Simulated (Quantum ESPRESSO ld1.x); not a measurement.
The americium ion Am10+, 85 electrons, occupied as [Hg] 5f3 6p2.

Calculated with ld1.x of Quantum ESPRESSO 7.5: Dirac Kohn-Sham, LDA (Slater exchange, Perdew-Zunger correlation), spin-unpolarised, spherical densities, point nucleus; open shells fill j = l - 1/2 first.

Energy parts (hartree):
part                     energy
total                 -30481.47
kinetic                38125.09
electron-nucleus      -78954.48
Hartree                10835.47
exchange-correlation    -487.55

Orbitals (lengths in bohr, moments of r in powers of bohr; <r^-3> diverges for s and p1/2):
| orbital | occ. | eigenvalue (hartree) | <r^-3> | <1/r> | <r> |
|---|---|---|---|---|---|
| 1s1/2 | 2 | -4608.32 | - | 130.6 | 0.01300 |
| 2s1/2 | 2 | -875.827 | - | 33.22 | 0.05374 |
| 2p1/2 | 2 | -845.508 | - | 33.08 | 0.04333 |
| 2p3/2 | 4 | -680.345 | 39700 | 23.65 | 0.05399 |
| 3s1/2 | 2 | -227.529 | - | 12.03 | 0.1402 |
| 3p1/2 | 2 | -213.770 | - | 11.91 | 0.1314 |
| 3p3/2 | 4 | -175.391 | 9984 | 9.412 | 0.1506 |
| 3d3/2 | 4 | -153.911 | 1784 | 9.319 | 0.1295 |
| 3d5/2 | 6 | -146.270 | 1346 | 8.833 | 0.1351 |
| 4s1/2 | 2 | -63.1504 | - | 5.161 | 0.3037 |
| 4p1/2 | 2 | -56.9041 | - | 5.045 | 0.3015 |
| 4p3/2 | 4 | -46.7166 | 2684 | 4.182 | 0.3389 |
| 4d3/2 | 4 | -36.8661 | 453.6 | 4.008 | 0.3341 |
| 4d5/2 | 6 | -35.0133 | 332.7 | 3.837 | 0.3451 |
| 4f5/2 | 6 | -22.0390 | 83.93 | 3.585 | 0.3309 |
| 4f7/2 | 8 | -21.5420 | 78.21 | 3.520 | 0.3363 |
| 5s1/2 | 2 | -18.4685 | - | 2.326 | 0.6237 |
| 5p1/2 | 2 | -15.9704 | - | 2.215 | 0.6454 |
| 5p3/2 | 4 | -13.4116 | 674.0 | 1.894 | 0.7225 |
| 5d3/2 | 4 | -9.73792 | 97.63 | 1.689 | 0.7920 |
| 5d5/2 | 6 | -9.34536 | 70.88 | 1.625 | 0.8169 |
| 6s1/2 | 2 | -6.81900 | - | 1.077 | 1.261 |
| 6p1/2 | 2 | -5.95709 | - | 0.9998 | 1.347 |
| 6p3/2 | 0 | -5.33761 | 166.8 | 0.8878 | 1.484 |
| 5f5/2 | 3 | -5.26860 | 11.44 | 1.247 | 1.031 |
| 5f7/2 | 0 | -5.20300 | 10.61 | 1.227 | 1.045 |

The highest occupied level is 5f5/2 at -143.37 eV. The configuration is held as typed, so some empty levels lie below it. Summed over all electrons, <r^2> = 27.25 bohr^2, which gives a Langevin (diamagnetic) susceptibility term of -21.6 x 10^-6 cm^3/mol.

Timing: the calculation behind this took 0.8 s of wall time on one thread (processor not recorded).
